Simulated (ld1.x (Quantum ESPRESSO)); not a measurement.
## Cutoff test, americium (Am), PAW

ld1.x (Quantum ESPRESSO) 7.5 input, shortened:

```
&input
   title='Am', zed=95., rel=1, dft='PZ', iswitch=3,
   config='[Rn] 5f6 6d1 7s2 7p0'
 /
 &inputp
   pseudotype=3, lpaw=.true., tm=.true., lloc=-2, rcloc=1.80,
   nlcc=.true., new_core_ps=.true., rcore=1.55,
   which_augfun='PSQ', rmatch_augfun=1.30
 /
8
6S  1  0   2.00   0.00  2.10  2.30  0.0
7S  2  0   2.00   0.00  2.10  2.30  0.0
6P  2  1   6.00   0.00  2.20  2.35  0.0
7P  3  1   0.00   0.00  2.20  2.35  0.0
6D  3  2   1.00   0.00  2.05  2.75  0.0
6D  3  2   0.00   0.40  2.05  2.75  0.0
5F  4  3   6.00   0.00  1.25  1.70  0.0
5F  4  3   0.00   1.80  1.25  1.70  0.0
 &test
   configts(1)='5f6 6s2 6p6 6d1 7s2 7p0'
 /
```

The pseudo-atom Hamiltonian at the reference potential is diagonalised in spherical Bessel functions j_l(qr) that vanish at 20 bohr, with q² up to the cutoff. All-electron valence levels (Ry): 6s -3.9876, 7s -0.3404, 6p -1.8726, 7p -0.0876, 6d -0.1668, 5f -0.4497.

Problem. How do the lowest levels (Ry) of each channel move with the cutoff, and are there ghosts?

Solution.

```
cutoff (Ry)     s #1     s #2     p #1     p #2     d #1     f #1  Σ f·Δε (mRy)
          8  -3.9769  -0.3213  -1.8286  -0.0794  -0.1550   0.0983        3624.6
         15  -3.9872  -0.3379  -1.8722  -0.0866  -0.1667   0.0976        3293.2
         30  -3.9876  -0.3404  -1.8726  -0.0875  -0.1668  -0.3773         435.4
         45  -3.9877  -0.3404  -1.8726  -0.0875  -0.1668  -0.4470          16.6
         70  -3.9877  -0.3404  -1.8726  -0.0875  -0.1668  -0.4493           2.8
        100  -3.9877  -0.3404  -1.8726  -0.0875  -0.1668  -0.4497           0.6
        400  -3.9877  -0.3404  -1.8726  -0.0875  -0.1668  -0.4498           0.0
```

Result: no extra level below or beside the all-electron valence levels (s, p, d, f tested); 10 mRy is reached at 50 Ry and 1 mRy at 80 Ry.

Test run stopped at test 3 of 9 (negative rho).

Time and hardware: the run behind this needed 4.5 s of wall time on one thread (processor not recorded).
